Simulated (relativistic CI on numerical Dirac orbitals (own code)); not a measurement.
Computed by Dirac-Coulomb-Breit CI, KLI orbitals optimised for each configuration, model QED, unscaled Slater integrals (own radial code, finite nucleus).

The strongest absorption lines from the ground level of an ion, among the configurations computed and to levels below about 26900 eV (vacuum wavelength in Å, gf): 0.4631 (0.035), 0.4672 (0.025), 0.5101 (0.079), 0.5201 (0.063), 0.6534 (0.26), 0.6945 (0.27), 3.0755 (0.38), 45.272 (0.01).

Which ion is it?
A. Bk XCV
B. Th XC
C. Th LXXXVI
D. Th LXXXVIII

D. Th LXXXVIII has 3 electrons and the ground level 2s ²S1/2; the strongest line goes to 2p ²P°3/2. The pattern of lines fixes the number of electrons, and along that sequence the line energies rise steadily with the charge (about as its square where n changes within one kind of shell, about linearly where n is kept but much faster in heavy ions where fine structure, which grows about as Z⁴, sets the gap, and irregularly where shells cross), which fixes Z. Configurations outside the model, such as inner-shell arrays, can give stronger lines. At this charge energies of transitions that change n are usually good to better than 1 %, and those within a shell (Δn = 0) to a few per cent.

Time and hardware: the calculation behind this took 0.39 s (wall time) on one thread (processor not recorded).
